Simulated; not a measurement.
An input meant for Zn₆O₆, a cluster cut from wurtzite ZnO (bare) (charge 0, singlet).

```yaml
crystal:
  periodic: [false, false, false]
  atoms:
    - {symbol: Zn, position_ang: [-0.009091, -1.727986, -0.989442]}
    - {symbol: O, position_ang: [-1.782129, -1.020392, -1.070452]}
    - {symbol: O, position_ang: [-0.003456, -2.048241, 1.080711]}
    - {symbol: Xx, position_ang: [-1.494963, -0.856788, 0.997981]}
    - {symbol: Zn, position_ang: [-1.495517, 0.866951, -0.988219]}
    - {symbol: O, position_ang: [-1.768068, 1.032474, 1.082004]}
    - {symbol: O, position_ang: [1.768138, -1.032498, -1.082047]}
    - {symbol: Zn, position_ang: [1.495370, -0.866850, 0.988402]}
    - {symbol: Zn, position_ang: [1.494871, 0.856666, -0.998126]}
    - {symbol: O, position_ang: [0.003486, 2.048239, -1.080697]}
    - {symbol: O, position_ang: [1.782180, 1.020400, 1.070498]}
    - {symbol: Zn, position_ang: [0.009178, 1.728025, 0.989387]}
basis:
  gaussian: {orbitals: "6-31G*"}
hamiltonian: {xc: {name: r2SCAN50}, pseudopotentials: {relativity: none}}
scf: {omitted_lower_state_checks: [starts]}
```

```sh
$ dft run in.yaml --threads 2 --pin off --events-out ev --progress --plain --max-ram 22528MiB --backend cpu
```

It prints (some lines left out):

```
Error: YAML parse error: error: line 7 column 16: `Xx` is not an element symbol (H … Og, case-exact)
 --> <input>:7:16
5 |     - {symbol: O, position_ang: [-1.782129, -1.020392, -1.070452]}
6 |     - {symbol: O, position_ang: [-0.003456, -2.048241, 1.080711]}
7 |     - {symbol: Xx, position_ang: [-1.494963, -0.856788, 0.997981]}
8 |     - {symbol: Zn, position_ang: [-1.495517, 0.866951, -0.988219]}
9 |     - {symbol: O, position_ang: [-1.768068, 1.032474, 1.082004]}
```

What is wrong with this run?

An element symbol is wrong. The input was rejected before any iteration.

Timing: the run behind this (12 atoms in its input) lasted 0.05 s of wall time on 2 threads of AMD EPYC 7R13. The host was shared, so the time is rough. The program was a development build.
